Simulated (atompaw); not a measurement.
**Cutoff test, titanium, PAW (atompaw)**

```json
{"Element": "Ti (Z = 22)", "Generator": "atompaw 4.2.0.5", "Type": "PAW", "Functional": "PBE", "Relativity": "scalar-relativistic", "Frozen core": "[Ar]", "Valence charge": "4", "Reference configuration": "3d2 4s2 4p0", "Partial waves": "4s (bound): rc 3.00 bohr; 4s channel at 1.95 Ry: rc 2.45 bohr; 4p (bound, empty): rc 3.00 bohr; 4p channel at 0.3 Ry: rc 3.00 bohr; 3d (bound): rc 3.00 bohr; 3d channel at 0.05 Ry: rc 1.85 bohr", "Local potential": "troulliermartins scheme with l = 3 at 1 Ry, radius 2.90 bohr", "Core correction": "smooth core density matched at 2.55 bohr", "Augmentation charge": "besselshape compensation charge, radius 2.25 bohr; PAW radius 3.00 bohr; waves and projectors: custom rrkj gramschmidtortho"}
```

The pseudo-atom Hamiltonian at the reference potential is diagonalised in spherical Bessel functions j_l(qr) that vanish at 20 bohr, with q² up to the cutoff. All-electron valence levels (Ry): 4s -0.3283, 4p -0.1078, 3d -0.3130.

**Question.** How do the lowest levels (Ry) of each channel move with the cutoff, and are there ghosts?

**Answer.**

```
cutoff (Ry)     s #1     p #1    p #2     d #1    d #2    f #1  Σ f·Δε (mRy)
          8  -0.3283  -0.1077  0.0434  -0.3087  0.0510  0.1040           8.7
         10  -0.3283  -0.1077  0.0434  -0.3124  0.0507  0.1040           1.4
         12  -0.3283  -0.1078  0.0434  -0.3129  0.0505  0.1040           0.2
         15  -0.3283  -0.1078  0.0434  -0.3129  0.0503  0.1040           0.2
         18  -0.3283  -0.1078  0.0434  -0.3130  0.0499  0.1040           0.1
        400  -0.3283  -0.1078  0.0434  -0.3130  0.0494  0.1040           0.0
```

Result: no extra level below or beside the all-electron valence levels (s, p, d, f tested); 10 mRy is reached at 8 Ry and 1 mRy at 12 Ry.

Cost: the atompaw run behind this took 3.4 s of wall time on one thread (processor not recorded).
